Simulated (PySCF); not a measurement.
CH10Ge2OSi

The system: CH10Ge2OSi, a small molecule; neutral, singlet. The structure, one conformer, was relaxed in the gas phase by PBE0-D3(BJ)/def2-SVP. No frequency run checks that it is a minimum.

SMILES: C[Si](O)([GeH3])[GeH3]

Coordinates in Å:
```
Si1     0.250    0.358   -0.124
C2     -0.903    1.791   -0.465
Ge3    -0.210   -1.467   -1.617
Ge4     0.007   -0.414    2.126
O5      1.802    0.949   -0.375
H6     -1.946    1.500   -0.266
H7     -0.649    2.647    0.180
H8     -0.826    2.111   -1.515
H9     -1.534   -1.257   -2.382
H10     0.919   -1.606   -2.660
H11    -0.318   -2.812   -0.868
H12    -1.415   -0.964    2.367
H13     0.269    0.706    3.153
H14     1.003   -1.558    2.416
H15     2.521    0.318   -0.270
```

Shieldings: GIAO PBE0/pcSseg-1. Shifts are against computed references at the same level: C TMS (σ 184.4 ppm), H TMS (σ 31.27 ppm), Si TMS (σ 352.0 ppm). Core levels by delta-SCF with SCAN, pcX-2 on the ionised atom and pcseg-1 elsewhere, spin-free X2C (2p3/2 is the spin-free 2p value less a third of a first-order spin-orbit splitting); from the vacuum level, for chosen atoms.

Problem. Give the shieldings and core levels atom by atom.

Solution. 
```csv
atoms,bonded to,σ (ppm),δ (ppm),core level (eV)
Si1,1 C + 2 Ge + 1 O,326.5,25.5,2p3/2 106.77
C2,1 Si + 3 H,180.6,3.8,1s 290.22
Ge3,1 Si + 3 H,1673.4,-,-
Ge4,1 Si + 3 H,1670.9,-,-
O5,1 Si + 1 H,299.3,-,1s 538.24
H6 H7 H8,1 C,30.53,0.73,-
H9 H10 H11,1 Ge,27.78,3.49,-
H12 H13 H14,1 Ge,27.81,3.46,-
H15,1 O,31.09,0.18,-
```

Values are those of this one static structure, with the three H of a rotating XH3 group averaged; atoms that internal rotation interchanges would show their mean in an NMR spectrum.

Problem. By CAM-B3LYP/def2-SVPD (TDDFT singlets, Tamm-Dancoff triplets, ionisation by delta-SCF), where does absorption start, and what does vertical ionisation take?

Solution. The first singlet with intensity lies at 6.36 eV (f 0.300); what lies below it is dark. The lowest singlet lies at 5.61 eV (f 0.000), the strongest of the first 6 at 6.36 eV (f 0.300), the lowest triplet at 5.15 eV; vertical ionisation takes 9.10 eV.

Shieldings and excitations lack spin-orbit coupling, which matters at and next to atoms heavier than Zn.

The 3 runs behind this took 4.2 min in all, one thread each of Arm Neoverse V1 on a shared host, launched as `OMP_NUM_THREADS=1 python cluster_run.py task.json out`.
